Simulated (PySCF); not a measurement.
C₁₂H₁₁N, SMILES c1ccc(Cc2cccnc2)cc1 (GFN2-xTB optimised geometry):

```
24

C      0.729     2.457     0.010
C      1.407     1.250     0.007
C      0.704     0.059     0.000
C     -0.685     0.059     0.000
C     -1.437    -1.247    -0.049
C     -1.325    -1.822    -1.434
C     -2.005    -1.251    -2.505
C     -1.848    -1.786    -3.771
C     -1.004    -2.877    -3.924
N     -0.351    -3.428    -2.917
C     -0.509    -2.913    -1.711
C     -1.357     1.274     0.000
C     -0.654     2.466     0.006
H      1.278     3.388     0.014
H      2.488     1.236     0.010
H      1.236    -0.882    -0.007
H     -2.488    -1.079     0.197
H     -1.015    -1.948     0.674
H     -2.648    -0.397    -2.343
H     -2.365    -1.365    -4.620
H     -0.844    -3.331    -4.892
H      0.046    -3.405    -0.921
H     -2.438     1.289     0.002
H     -1.190     3.405     0.009
```

Calculation: PBE/def2-SVP (PySCF).

### Question
What are the frontier orbital energies and the dipole moment?

### Answer
HOMO-2 -6.35 eV, HOMO-1 -6.04 eV, HOMO -5.48 eV, LUMO -1.58 eV, LUMO+1 -1.37 eV; dipole moment 2.13 D.

On the same geometry PBE0/def2-SVP (PySCF) gives HOMO-2 -7.39 eV, HOMO-1 -7.17 eV, HOMO -6.97 eV, LUMO -0.68 eV, LUMO+1 -0.47 eV; dipole moment 2.22 D.

Meta-Löwdin charges at PBE/def2-SVP: C1 -0.11, C2 -0.10, C3 -0.12, C4 0.02, C5 -0.19, C6 0.01, C7 -0.09, C8 -0.12, C9 0.00, N10 -0.23, C11 -0.01, C12 -0.12, C13 -0.10, H14 0.11, H15 0.11, H16 0.10, H17 0.11, H18 0.11, H19 0.11, H20 0.11, H21 0.11, H22 0.10, H23 0.10, H24 0.11.
